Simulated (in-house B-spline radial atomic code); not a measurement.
Orbital energies and mean radii along the 89-electron series, configuration 1s2 2s2 2p6 3s2 3p6 3d10 4s2 4p6 4d10 4f14 5s2 5p6 5d10 5f5/2(3) 6s2 6p6. The effective charge is n√(-2ε), a non-relativistic measure. Computed with a B-spline radial code for spherical atoms: Dirac-Hartree-Fock, jj configuration that fills j = l - 1/2 first, finite nuclei.

```tsv
ion	Z	energy of 5p1/2 (Eh)	mean radius of 5p1/2 (bohr)	energy of 6p1/2 (Eh)	mean radius of 6p1/2 (bohr)	energy of 5f5/2 (Eh)	mean radius of 5f5/2 (bohr)	energy of 5d3/2 (Eh)	mean radius of 5d3/2 (bohr)	effective charge of 5p1/2
U3+	92	-10.954	0.70045	-2.1665	1.64	-1.1758	1.3755	-5.2229	0.87312	23.403
Np4+	93	-12.101	0.68367	-2.7371	1.5615	-1.7961	1.2466	-6.0778	0.84803	24.597
Pu5+	94	-13.327	0.66747	-3.3586	1.4907	-2.4812	1.1544	-6.9985	0.82415	25.814
Am6+	95	-14.626	0.65186	-4.0267	1.4267	-3.2252	1.0825	-7.978	0.80153	27.043
```

(1) How does the screening of 5p1/2 change?

Answers

(1) Z less the effective charge goes from 68.60 at Z = 92 to 67.96 at Z = 95; as the effective charge is taken from the energy by the non-relativistic formula, relativistic binding enters this too.

Time and hardware: 4 timed runs behind this needed 1.2 to 1.7 s of wall time each, on one thread (processor not recorded).
